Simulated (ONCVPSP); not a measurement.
# plutonium (Pu), ONCV: configuration errors across variants

ONCVPSP 4.0.1 input, shortened (lines: element, Z, core and valence counts, functional; n l f; lmax; l rc ep ncon nbas qcut; lloc lpopt rc5 dvloc0; l nproj debl; icmod fcfact rcfact), PBEsol, scalar-relativistic:

```
  Pu 94.00   13    5  -116133      upf
    1    0    2.00
    2    0    2.00
    2    1    6.00
    3    0    2.00
    3    1    6.00
    3    2   10.00
    4    0    2.00
    4    1    6.00
    4    2   10.00
    4    3   14.00
    5    0    2.00
    5    1    6.00
    5    2   10.00
    5    3    5.50
    6    0    2.00
    6    1    6.00
    6    2    0.50
    7    0    2.00
    3
    0    2.55    0.00    5    8    4.90
    1    1.80    0.00    4    8    4.90
    2    3.10    0.00    4    8    3.10
    3    1.85    0.00    3    8    8.30
    4    5    1.55    1.00
    0    2    2.70
    1    3    3.80
    2    2    1.50
    3    3    3.40
    0    0.00    0.00
```

All-electron excitation energies from the reference (eV): (1) 5f6 6s2 6p6 6d0 7s2 -0.622; (2) 5f6 6s2 6p6 6d0 7s1 5.734; (3) 5f6 6s2 6p6 6d0 7s0 17.384; (4) 5f7 6s2 6p6 6d0 7s0 7.751.

2 further variants failed, have other tests or too few solved ones, and are left out.

Errors AE − PS in meV (a dash: test not solved or not reliable):

| change | (1) | (2) | (3) | (4) | bound ghosts | GHOST(+) flags above zero |
| --- | --- | --- | --- | --- | --- | --- |
| base | -14 | -11 | -5.7 | +21 | none | s, p, d |
| p: qcut 3.7 | -13 | -10 | -5.2 | +28 | none | s, p, d |
| p: qcut 3.9 | -13 | -10 | -5.3 | +27 | none | s, p, d |
| p: qcut 4.5 | -14 | -11 | -5.5 | +24 | none | s, p, d |
| p: qcut 5.1 | -15 | -11 | -5.8 | +20 | none | s, p, d |
| p: qcut 5.6 | -15 | -12 | -6.0 | +17 | none | s, p, d |
| p: qcut 6.2 | -15 | -12 | -6.3 | +15 | none | s, p, d |

Question: Give the same row for: p: qcut 3.1.

Answer: -13, -10.0, -5.1, +29; bound ghosts: none; GHOST(+) flags above zero: s, p, d.

Timing: 8 timed runs behind this took 7.8 to 8.2 s of wall time each (median 8 s), on one thread (processor not recorded).
